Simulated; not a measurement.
`CO[SiH](N)Cl` + `C=N` → `C=N[SiH](N)Cl` + CH₃OH  (ligand exchange at the Si–O bond)

Isolated molecules relaxed with PBE0-D4/def2-TZVP; ΔE leaves out vibrations. CCSD(T)/CBS is the MP2 limit (def2-TZVPP, def2-QZVPP) plus CCSD(T) − MP2 in def2-TZVPP, frozen cores. This one scheme is used for every species. DFT in def2-TZVPP. HSE06 is defined as in plane-wave codes. One conformer a species, not always the lowest.

`CO[SiH](N)Cl`:

Cartesian coordinates in Å:
```
C -0.006 -0.267 -1.897
O 0.501 -0.332 -0.582
Si -0.324 0.144 0.742
N 0.575 -0.006 2.165
Cl -0.803 2.133 0.502
H -0.145 0.771 -2.213
H -0.963 -0.793 -1.985
H 0.715 -0.745 -2.561
H -1.579 -0.631 0.853
H 0.704 -0.905 2.598
H 1.326 0.630 2.378
```

`C=N`:

Cartesian coordinates in Å:
```
C -0.049 -0.288 -0.259
N 0.666 0.484 0.435
H -1.145 -0.294 -0.261
H 0.440 -1.012 -0.913
H 0.089 1.109 0.999
```

`C=N[SiH](N)Cl`:

Cartesian coordinates in Å:
```
C -1.532 1.099 -0.707
N -0.306 0.826 -0.712
Si 0.620 0.044 0.521
N 1.400 -1.368 -0.007
Cl -0.590 -0.530 2.095
H -1.990 1.602 -1.566
H -2.207 0.859 0.128
H 1.600 1.042 0.991
H 2.094 -1.326 -0.737
H 0.909 -2.247 -0.006
```

CH₃OH:

Cartesian coordinates in Å:
```
C 0.117 0.196 -0.274
O -0.433 -0.927 0.377
H 0.162 -0.041 -1.337
H 1.135 0.420 0.069
H -0.500 1.094 -0.151
H -0.481 -0.742 1.316
```

| level | ΔE (kJ/mol) | difference from CCSD(T)/CBS |
| --- | --- | --- |
| LDA (SPW92) | 55.1 | -5.9 |
| PBE-D4 | 53.8 | -7.2 |
| BLYP-D4 | 57.7 | -3.3 |
| BHLYP-D4 | 62.3 | 1.3 |
| ωB97M-V | 61.3 | 0.3 |
| HSE06 | 55.9 | -5.1 |
| RPA@PBE/def2-TZVPP | 64.5 | 3.5 |
| HF/def2-TZVPP | 65.9 | 4.9 |
| CCSD/def2-TZVPP | 64.4 | 3.4 |
| HF/CBS(def2) | 66.3 | 5.3 |
| CCSD(T)/CBS | 61.0 | 0 |

(1) What do rigid-rotor, harmonic-oscillator terms from PBE0-D4/def2-TZVP frequencies (298.15 K, 1 bar) make of the CCSD(T)/CBS value? (An estimate is asked.)

Largest T1 diagnostic among the species: 0.012.

## Answers

(1) The calculation gave: ΔZPE = -0.8 kJ/mol, ΔH = +59.7 kJ/mol, ΔS = -5 J/(mol·K), ΔG = +61.1 kJ/mol.

Leaving LDA and LC-ωPBE aside and taking each functional with its dispersion term where it has one, the values, not all of them listed here, spread over 10.0 kJ/mol, from revPBE-D4 to CAM-B3LYP-D4. From BLYP to BHLYP (50 % exact exchange), in def2-TZVPP and without D4, ΔE moves by +4.3 kJ/mol.

CCSD(T)/CBS has its own doubt, a few kJ/mol and more with outer-core shells, so smaller differences from it don't rank the levels.

Wall times of runs on species here (5 to 11 atoms): revPBE-D4/def2-TZVPP single point (4 runs), 1.1 to 2.1 s each on 2 to 4 threads; PBE0-D4/def2-TZVPP single point (4 runs), 0.8 to 3.2 s each on 2 to 4 threads; LC-wPBE/def2-TZVPP single point, 2.3 s on 4 threads; B97M-V/def2-TZVPP single point (4 runs), 3.2 to 9 s each on 2 to 4 threads; PBE0-D4/def2-TZVP relaxation (4 runs), 6 to 87 s each on 2 to 4 threads; PBE0-D4/def2-TZVP vibrational analysis (4 runs), 11 s to 2.7 min each on 2 to 4 threads. They ran on Arm Neoverse V1 or Arm Neoverse V2 (where recorded). Some hosts were shared, and the program was a development build.
